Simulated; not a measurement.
Values are calculated unless marked as measured or tabulated.
Kinetic energies: the exact non-interacting value of the Kohn-Sham orbitals and orbital-free approximations, in hartree. Species: Fr84+ [He] 2s1; Fr57+ [Ar] 3d10 4s2; Tc [Kr] 4d5 5s2. Level of theory: non-relativistic Kohn-Sham, PBE, spin-polarised, spherical densities, point nucleus (a radial shooting solver on a logarithmic mesh with Libxc functionals). Every spin shell is full or empty, so the densities are truly spherical. Functionals are evaluated on that one density, not self-consistently.

| functional | Fr84+ | Fr57+ | Tc |
|---|---|---|---|
| exact | 8425.62 | 19869.4 | 4204.49 |
| Thomas-Fermi | 7585.4 | 18898 | 3972.0 |
| TF + vW | 15357 | 26771 | 5809.5 |
| TF + vW/9 | 8448.8 | 19773 | 4176.1 |
| LC94 | 8432.6 | 19915 | 4207.9 |
| APBEK | 8428.2 | 19923 | 4210.5 |
| revAPBEK | 8495.9 | 19956 | 4218.7 |
| Perdew 92 | 8450.6 | 19774 | 4176.5 |
| Thakkar | 8446.7 | 19775 | 4183.2 |
| LKT | 12996 | 23534 | 5060.5 |
| DePristo-Kress | 8408.6 | 19876 | 4201.9 |

Time and hardware: 3 timed runs behind this took 0.11 to 0.33 s of wall time each, on one thread (processor not recorded).
